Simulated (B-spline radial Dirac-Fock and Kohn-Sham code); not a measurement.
**The N6-O45O45 Auger spectrum of Po³⁺**

System: the Po³⁺ ion in the configuration [Xe] 4f14 5d10 6s2 6p1.

Method: multi-electron Dirac-Fock with separately optimised hole states, Breit and Lamb-shift corrections added in first order. Computed with a B-spline atomic structure program. The two-hole levels come from diagonalising the Coulomb interaction among the jj configurations; intensities are independent-particle Coulomb rates. Kinetic energies are from the vacuum level. No correlation. Open outer shells are spectators and are not coupled to the holes.

```
kinetic energy (eV)  J  leading jj holes (weight)  leading LS term (weight)  intensity (%)
              57.51  0                O4O4 (0.88)                ¹S0 (0.74)           19.7
              62.05  2                O4O4 (0.92)                ¹D2 (0.46)           26.1
              63.90  4                O4O5 (0.96)                ¹G4 (0.94)           21.2
              64.36  1                O4O5 (1.00)                ³P1 (1.00)           11.1
              65.18  2                O4O5 (0.90)                ³P2 (0.52)           11.9
              65.74  0                O5O5 (0.88)                ³P0 (0.74)            0.0
              66.61  3                O4O5 (1.00)                ³F3 (1.00)            8.1
              68.35  2                O5O5 (0.97)                ¹D2 (0.50)            0.8
              69.86  4                O5O5 (0.96)                ³F4 (0.94)            1.2
```

The strongest line, by its leading LS label ¹D2, lies at 62.05 eV. The mean weight of the leading component is 0.94 in jj and 0.76 in LS coupling, so jj labels describe these levels better.

Run: 95 s of CPU time on 1 thread of Intel(R) Xeon(R) Platinum 8259CL CPU @ 2.50GHz (shared host), peak memory 0.67 GiB.
